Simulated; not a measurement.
Program: an electronic-structure code.

input.yaml

```yaml
crystal:
  periodic: [false, false, false]
  atoms:
    - { symbol: C, position_ang: [-1.340262, 1.102677, -0.99156] }
    - { symbol: O, position_ang: [-0.899282, -0.092659, -0.310771] }
    - { symbol: C, position_ang: [0.36931, -0.374, -0.243427] }
    - { symbol: Al, position_ang: [1.192051, -1.494046, 1.244201] }
    - { symbol: Cl, position_ang: [1.40003, 0.742021, 1.677797] }
    - { symbol: H, position_ang: [-0.680157, 1.322583, -1.856189] }
    - { symbol: H, position_ang: [-1.304455, 1.938477, -0.264126] }
    - { symbol: H, position_ang: [-2.379929, 0.927424, -1.321337] }
    - { symbol: H, position_ang: [0.999702, 0.234696, -0.939622] }
    - { symbol: H, position_ang: [2.588507, -2.159334, 0.832679] }
    - { symbol: H, position_ang: [0.119885, -2.204737, 2.192956] }
basis:
  gaussian: { orbitals: def2-SVP }
hamiltonian:
  xc: pbe
neb:
  order_check: false
  images: 7
  f_tol: 0.05
  max_iterations: 8
  spring: 20.0
  final_atoms:
    - { symbol: C, position_ang: [-1.340262, 1.102677, -0.99156] }
    - { symbol: O, position_ang: [-0.899282, -0.092659, -0.310771] }
    - { symbol: C, position_ang: [0.36931, -0.374, -0.243427] }
    - { symbol: Al, position_ang: [1.192051, -1.494046, 1.244201] }
    - { symbol: Cl, position_ang: [1.40003, 0.742021, 1.677797] }
    - { symbol: H, position_ang: [-0.680157, 1.322583, -1.856189] }
    - { symbol: H, position_ang: [-1.304455, 1.938477, -0.264126] }
    - { symbol: H, position_ang: [-2.379929, 0.927424, -1.321337] }
    - { symbol: H, position_ang: [0.999702, 0.234696, -0.939622] }
    - { symbol: H, position_ang: [2.588507, -2.159334, 0.832679] }
    - { symbol: H, position_ang: [0.119885, -2.204737, 2.192956] }
  initial_path: idpp
```

Launched with:

```bash
$ dft run input.yaml --threads 2 --pin off --max-ram 3072MiB --backend cpu --events-out ev --progress --plain --runs-dir out
```

Task: Does this input run?

Result: The program refused the input.

```
Error: invalid value for `neb.final_atoms`: is identical to crystal.atoms — the two endpoints must differ for a path to exist
```

The PBE/def2-SVP path search behind this (11 atoms in its input) lasted 0.03 s of wall time on 2 threads of Intel Xeon Platinum 8175M (Skylake/Cascade Lake). The host was shared with other jobs. The program was a development build.
